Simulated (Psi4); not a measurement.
The Psi4 input:
```
memory 2 GB

molecule {
1 1
O     0.13464923    0.56165021   -0.32045018
O    -0.15653641   -0.64820873    0.35880197
H     1.08363793    0.77080803   -0.07973702
H    -0.42483443   -1.31694617   -0.30866757
H    -0.48370607    1.23860633    0.08159027
}

set {
  basis 3-21g
}

energy('blyp')
print_variables()
```

Task: What does this run give for the total energy, number of basis functions, nuclear repulsion energy?

Result: 
```
Item                               Result
-------------------------  --------------
total energy               -150.944531 Ha
number of basis functions              24
nuclear repulsion energy       43.9227 Eh
```
